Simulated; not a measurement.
Species: SnH3S, charge 0, doublet. SnH3S (SMILES [SnH3][S], doublet).
B3LYP-D3(BJ)/def2-TZVP minimum from the program:
```xyz
5

Sn    -0.5110    -0.1664    -0.0202
S      1.7862     0.5841     0.0657
H     -0.7265    -1.2007    -1.3643
H     -1.5523     1.1854    -0.1255
H     -0.7489    -1.0107     1.4475
```
Charge 0, spin multiplicity 2.

Total energies in hartree. UHF or UKS for unpaired electrons; spin-orbit terms are left out. Cores are frozen in correlated methods (noble-gas shells, and filled d and f shells in the p block). Past Kr the def2 sets carry scalar-relativistic core potentials. For partners of very few electrons the exact lower level stands in for a higher one. Spin-orbit terms, left out, reach several kcal/mol for Br and I, and more for heavier atoms.

```csv
species,HF/def2-TZVPP,CCSD(T)/def2-TZVPP,HF/def2-QZVPP,CCSD(T)/def2-QZVPP,CCSDT(Q)/def2-TZVPP
"1: SnH3S (SMILES [S][SnH3], doublet)",-612.62100,-612.92955,-612.63428,-612.96377,-612.93145
2: Sn (triplet),-213.33992,-213.39742,-213.34066,-213.40091,-213.39789
3: S (triplet),-397.50200,-397.64674,-397.51300,-397.66869,-397.64766
4: H (doublet),-0.49981,-0.49981,-0.49998,-0.49998,-0.49981
```

Q: Work out the atomisation energy (electronic, to ground-state atoms) in kcal/mol: take Hartree-Fock from def2-QZVPP, extrapolate the CCSD(T) correlation energy as X^-3 (X = 3, 4), and add CCSDT(Q) - CCSD(T) in def2-TZVPP. 1 hartree = 627.51 kcal/mol.

A: 
Species 1: correlation (64·(-0.32949) - 27·(-0.30855))/37 = -0.34477; step -0.00190; E1 = -612.63428 + (-0.34477) + (-0.00190) = -612.98095
Species 2: correlation (64·(-0.06025) - 27·(-0.05750))/37 = -0.06226; step -0.00047; E2 = -213.34066 + (-0.06226) + (-0.00047) = -213.40339
Species 3: correlation (64·(-0.15569) - 27·(-0.14474))/37 = -0.16368; step -0.00092; E3 = -397.51300 + (-0.16368) + (-0.00092) = -397.67760
Species 4: correlation (64·(0.00000) - 27·(0.00000))/37 = 0.00000; step +0.00000; E4 = -0.49998 + (0.00000) + (+0.00000) = -0.49998
-1·E1 +1·E2 +1·E3 +3·E4 = 0.40002 hartree = 251.0 kcal/mol.
